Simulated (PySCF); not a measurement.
# Computed properties of Ru(Cp)2 (C10H10Ru), SMILES [Ru+2].c1[cH-]ccc1.c1c[cH-]cc1 (of its parts, which are bonded in the computed structure), neutral, multiplicity 1

Ru(Cp)2 (C₁₀H₁₀Ru), SMILES [Ru+2].c1cc[cH-]c1.c1cc[cH-]c1 (of its parts, which are bonded in the computed structure), neutral, multiplicity 1. The structure is a stationary point at B3LYP-D3(BJ)/def2-SVP. The multiplicity is an assumed one; other spin states were not compared. The isomer is the one that the SMILES or the coordinates give; other isomers of the formula were not compared. The def2 effective core potentials stand for the cores of Ru; spin–orbit coupling is left out. Other conformers were not sampled. All values are computed for the isolated molecule unless a solvent is named; none is compared with measurement here.

**Structure.** The optimised structure has D5h symmetry. All 57 harmonic modes at B3LYP-D3(BJ)/def2-SVP (PySCF) are real, so it is a minimum.

**Vibrations.** The strongest infrared lines (harmonic, unscaled, degenerate partners summed) lie at 816 cm⁻¹ (68 km/mol, H 89 %, C 11 %), 439 cm⁻¹ (45 km/mol, C 62 %, Ru 32 %), 1014 cm⁻¹ (36 km/mol, H 67 %, C 33 %). The softest mode is at 35 cm⁻¹ and the zero-point energy is 105.6 kcal/mol.

**Electronic structure.** PBE0/def2-SVP (PySCF) places the frontier levels at -5.87 and 0.38 eV, a gap of 6.25 eV, and gives a dipole moment of 0.00 D and a mean polarisability of 121.3 bohr³.

**Excitations.** TDA-B3LYP/def2-SVP (PySCF) has S1 at 3.78 eV (328 nm, f = 0.000, dark); all 6 singlets computed, up to 4.45 eV, are dark, so the bright absorption lies above them. T1 (TDA) is at 3.33 eV, 0.45 eV under S1. No vertical singlet excitation falls in the visible range (under 3.1 eV).
